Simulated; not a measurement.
(H2Al-mu-OMe)3 (C₃H₁₅Al₃O₃), 24 atoms. Hardware: 4 threads of Arm Neoverse V2 on a shared host.

Correlated methods freeze 21 core orbitals.

Q: How many basis functions does each of these runs have, and roughly what does it cost? PBE0-D4/def2-TZVP, charge -1 doublet at the geometry of the charge 0 singlet, energy; B3LYP-D4/6-31G, charge 0 singlet, energy; RPA@PBE/def2-SVP, charge 0 singlet, energy, from earlier orbitals; PBE-D4/def2-TZVP, charge -1 doublet at the geometry of the charge 0 singlet, energy, from earlier orbitals; PBE0-D4/def2-TZVP, charge 1 doublet at the geometry of the charge 0 singlet, energy; r2SCAN0-D4/def2-TZVP, charge 0 singlet, energy, from earlier orbitals; PBE-D4/def2-TZVP, charge 0 singlet, energy, from earlier orbitals; r2SCAN-D4/def2-TZVP, charge 0 singlet, energy and forces, from earlier orbitals; B3LYP-D4/def2-TZVP, charge -1 doublet at the geometry of the charge 0 singlet, energy, from earlier orbitals; PBE-D4/def2-SVP, charge 0 singlet, energy, from earlier orbitals; PBE0-D4/def2-SVP, charge 0 singlet, energy, from earlier orbitals; B3LYP-D4/def2-TZVP, charge 0 singlet, energy, from earlier orbitals.

A: Other jobs shared the machine, so times can vary by a factor of up to 3. A dash marks memory too small to be measured apart from the calling script's.

```
                                                                                                         run  functions  fitting or Cholesky vectors  wall time  peak host memory (GiB)
                                                                    B3LYP-D4/6-31G, charge 0 singlet, energy        123                         1500        3 s                       –
                                            PBE-D4/def2-SVP, charge 0 singlet, energy, from earlier orbitals        213                         2352      3.2 s                       –
                                           PBE0-D4/def2-SVP, charge 0 singlet, energy, from earlier orbitals        213                         2451      5.5 s                       1
                                           PBE-D4/def2-TZVP, charge 0 singlet, energy, from earlier orbitals        387                         2430      6.5 s                    0.89
                                           RPA@PBE/def2-SVP, charge 0 singlet, energy, from earlier orbitals        213                         2076        7 s                       –
                                         B3LYP-D4/def2-TZVP, charge 0 singlet, energy, from earlier orbitals        387                         2430       12 s                     2.1
                             r2SCAN-D4/def2-TZVP, charge 0 singlet, energy and forces, from earlier orbitals        387                         2430       15 s                    0.94
                                       r2SCAN0-D4/def2-TZVP, charge 0 singlet, energy, from earlier orbitals        387                         2490       19 s                     2.2
  PBE-D4/def2-TZVP, charge -1 doublet at the geometry of the charge 0 singlet, energy, from earlier orbitals        387                         2430       36 s                     2.3
                         PBE0-D4/def2-TZVP, charge 1 doublet at the geometry of the charge 0 singlet, energy        387                         2490       41 s                     2.3
B3LYP-D4/def2-TZVP, charge -1 doublet at the geometry of the charge 0 singlet, energy, from earlier orbitals        387                         2430      2 min                     2.5
                        PBE0-D4/def2-TZVP, charge -1 doublet at the geometry of the charge 0 singlet, energy        387                         2490    2.3 min                     2.5
```
